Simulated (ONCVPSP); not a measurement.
## PBE ONCV dataset for europium, scalar-relativistic all-electron reference.

- Element: europium
- Generator: ONCVPSP 4.0.1
- Type: optimised norm-conserving Vanderbilt (ONCV)
- Functional: PBE
- Relativity: scalar-relativistic
- Frozen core: [Kr] 4d10
- Valence charge: 17
- Reference configuration: 4f7 5s2 5p6 6s2
- Partial waves: 5s+6s: rc 2.30 bohr, ncon 5, nbas 9, qcut 4.8 1/bohr, 2 projectors; 5p: rc 2.40 bohr, ncon 4, nbas 7, qcut 5.3 1/bohr, 2 projectors, debl 1.3 Ha; d scattering state at 0.4 Ha: rc 2.65 bohr, ncon 4, nbas 8, qcut 3.1 1/bohr, 2 projectors, debl 3.2 Ha; 4f: rc 1.15 bohr, ncon 3, nbas 8, qcut 12.9 1/bohr, 2 projectors, debl 3.5 Ha
- Local potential: polynomial inside 1.10 bohr (lpopt 5, dvloc0 0 Ha)
- Core correction: Teter function, parameters optimised by the program

All-electron outer shells of the reference configuration (PBE, scalar-relativistic, ld1.x):

```csv
shell,level (eV),outermost node (bohr),outermost maximum (bohr)
5s,-44.66,0.67,1.23
5p,-23.77,0.72,1.41
6s,-3.62,1.67,3.60
4f,-2.72,–,0.60
```

(1) Is a potential produced?

Answers

(1) No. ONCVPSP 4.0.1 stopped with "sratom123: lschfb convergence ERROR n,l,iter= 4 3 4": the all-electron bound-state solver failed for one shell.

The ONCVPSP run behind this lasted 0.06 s of wall time on one thread (processor not recorded).
